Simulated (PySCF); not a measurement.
The numbers below are computed, except where a source is named.
# SiGeH4ClO

The system: SiGeH4ClO, a small molecule (built as: Si site whose three back bonds go to OGeH3, Cl, H); neutral, doublet. The structure, one conformer, was relaxed in the gas phase by PBE0-D3(BJ)/def2-SVP. No frequency run checks that it is a minimum.

SMILES: Cl[SiH][O][GeH3]

```csv
atom,x (Å),y (Å),z (Å)
Si1,0.032,-1.067,-1.505
O2,0.446,0.281,-0.659
Ge3,0.395,0.752,1.072
Cl4,-1.587,-1.992,-0.563
H5,-0.415,-0.648,-2.875
H6,-1.030,1.229,1.383
H7,1.421,1.884,1.200
H8,0.785,-0.469,1.920
```

EPR values by unrestricted B3LYP, IGLO-III on Cl O Si, def2-TZVP-core on Ge, pcH-1 on H (-core: s and p functions uncontracted, three tight s functions added).

(1) Predict g and the largest hyperfine couplings. Where does the spin sit?

(2) How do the isotropic couplings move with BHandHLYP?

Answers

(1) g = 2.0010, 2.0021, 2.0069. The spin sits on Si1 (75 %, bonded to 1 Cl + 1 O + 1 H) by Mulliken populations.
```tsv
atom	isotope	isotropic (MHz)	dipolar, principal values (MHz)
Si1	29Si	-832.4	-128.5, 62.7, 65.8
H5	1H	221.5	-5.4, -1.2, 6.6
Cl4	35Cl	25.5	-19.5, -18.4, 37.9
O2	17O	-32.1	-30.4, 14.7, 15.7
H6	1H	4.5	-1.0, -0.9, 1.9
H8	1H	0.1	-1.5, -1.3, 2.8
```

(2) Si1 -832.4 to -867.9 MHz, H5 221.5 to 220.8 MHz, Cl4 25.5 to 28.7 MHz, O2 -32.1 to -36.7 MHz.

Hyperfine couplings lack scalar relativity, which matters from Cu on.

Run times: of two timed runs behind this (inputs of 8 atoms), the shorter took 1.7 min of wall time and the longer 2.3 min, on one thread of Arm Neoverse V2. The hosts were shared with other jobs.
